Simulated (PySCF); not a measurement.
## Distorted geometries of [Dy(NCS)2]+

[Dy(NCS)2]+ (singlet in the valence; each metal's 4f electrons, 9 of them, lie in its core potential, out of spins and levels). PySCF 2.14.0, RKS TPSS, Dy lcecp-1-SVP with ECP55, N def2-SVP, C def2-SVP, S def2-SVP; non-relativistic Hamiltonian with scalar-relativistic core potentials where named; density fitting; no spin-orbit coupling. Relaxed geometry:

```xyz
7

Dy   -0.0075    1.6228    0.0000
N    -0.0020    0.4286    1.7157
C     0.0018   -0.3849    2.6389
S     0.0065   -1.4076    3.8247
N    -0.0020    0.4286   -1.7157
C     0.0018   -0.3849   -2.6389
S     0.0065   -1.4076   -3.8247
```

Q: Order these distorted geometries by energy above the relaxed one, lowest first.
A.
```xyz
7

Dy   -0.1560    1.4348   -0.2930
N     0.0384    0.5616    1.7117
C    -0.2851   -0.3206    2.6763
S     0.2982   -1.3598    3.8535
N     0.1189    0.2884   -1.4451
C     0.0124   -0.3553   -2.7324
S    -0.0217   -1.3540   -3.7711
```
B.
```xyz
7

Dy   -0.0681    1.5613    0.1504
N    -0.0300    0.4270    1.6178
C    -0.0170   -0.4391    2.6611
S     0.0162   -1.3593    3.8022
N    -0.0346    0.4781   -1.7616
C     0.0993   -0.4014   -2.6821
S     0.0393   -1.3714   -3.7877
```
C.
```xyz
7

Dy    0.1627    1.5301   -0.3076
N    -0.1769    0.1910    1.7967
C    -0.2474   -0.5255    2.5342
S     0.0679   -1.3193    3.9884
N    -0.1441    0.3840   -1.6732
C     0.1191   -0.1167   -2.6047
S     0.2238   -1.2485   -3.7337
```

A: B (1.79 eV), A (6.17 eV), C (6.29 eV).

Q: Which forces (eV/Å) act in the one that lies 6.17 eV up?

A: 
```
Dy   -3.03  13.65  14.26
N    -3.02  -4.30   3.98
C     5.11   2.53  -2.70
S    -2.11   1.69  -1.88
N     2.16 -15.35 -19.74
C     1.24   6.20  11.74
S    -0.35  -4.43  -5.67
```
Forces carry noise of the integration grid, about 0.01 to 0.03 eV/Å.

No frequency check is given that shows the relaxed geometry to be a minimum. An lcecp potential fixes the number of 4f electrons, so in runs with it no electron can move into or out of that shell.

Cost: 4 timed runs behind this (inputs of 7 atoms) needed 7 s to 2.3 min of wall time each, on 2 threads of AMD EPYC 9R45 (Zen 5). The hosts were shared with other jobs, which can slow a run.
